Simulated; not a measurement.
`[SH][Al]([Cl])[Br]` + CH₃OH → `C[O][Al]([SH])[Br]` + HCl at 400 K and 1 bar (ligand exchange at the Al–Cl bond).

Gas-phase electronic energies from the program, PBE0-D4/def2-TZVP geometries. CBS: MP2 limit from def2 TZ/QZ plus the TZ coupled-cluster correction, frozen cores. This one scheme is used for every species. For Br outer-core shells are correlated without core-valence functions, which leaves a few kJ/mol of doubt a bond. Scalar relativity is left out up to krypton. One conformer a species, not always the lowest.

```tsv
species	CCSD(T)/CBS energy (Eh)	H − E (kJ/mol)	S (J/(mol·K))
`[SH][Al]([Cl])[Br]`	-3673.67780	60.6	375.8
CH₃OH	-115.61712	151.2	252.6
`C[O][Al]([SH])[Br]`	-3328.90419	175.7	425.0
HCl	-460.38127	29.6	195.4
```

H − E and S are ideal-gas, rigid-rotor, harmonic terms from PBE0-D4/def2-TZVP, for one conformer and one mirror image of each species. 1 Eh = 2625.50 kJ/mol, R = 8.31446 J/(mol·K).

Task: By hand: ΔE, ΔH, ΔS and ΔG.

Result: ΔE = (-3328.90419) + (-460.38127) − (-3673.67780) − (-115.61712) = 0.00946 Eh = 24.8 kJ/mol. Δ(H − E) = 175.7 + 29.6 − 60.6 − 151.2 = -6.5, so ΔH = 18.3 kJ/mol. ΔS = 425.0 + 195.4 − 375.8 − 252.6 = -8.0 J/(mol·K). ΔG = 18.3 − 400 × (-8.0)/1000 = 21.5 kJ/mol.

Task: By hand: the equilibrium constant, and the temperature at which ΔG would vanish if ΔH and ΔS stayed fixed.

Result: log₁₀ K = −ΔG/(RT ln 10) = -2.8. ΔH and −TΔS have one sign here, so there is no such temperature.

The number of gas molecules stays the same, so ΔS is small and ΔH decides. A doubt of 5 kJ/mol in ΔE shifts log₁₀ K by 0.7 here. Other conformers and mirror images would add mixing entropy, several J/(mol·K) or more a flexible species. These are equilibria of isolated gas molecules and say nothing of rates. Largest T1 diagnostic: 0.010 (customary marks: 0.02 for closed shells, 0.045 for open ones).

ΔS is within the doubt of such terms, so its sign, and with it that verdict, could turn.

Wall times of runs on species here (2 to 9 atoms): PBE0-D4/def2-TZVP relaxation (4 runs), 0.65 s to 2 min each; PBE0-D4/def2-TZVP vibrational analysis (4 runs), 1.5 s to 3.2 min each. They ran on 2 to 4 threads (processor not recorded). The program was a development build.
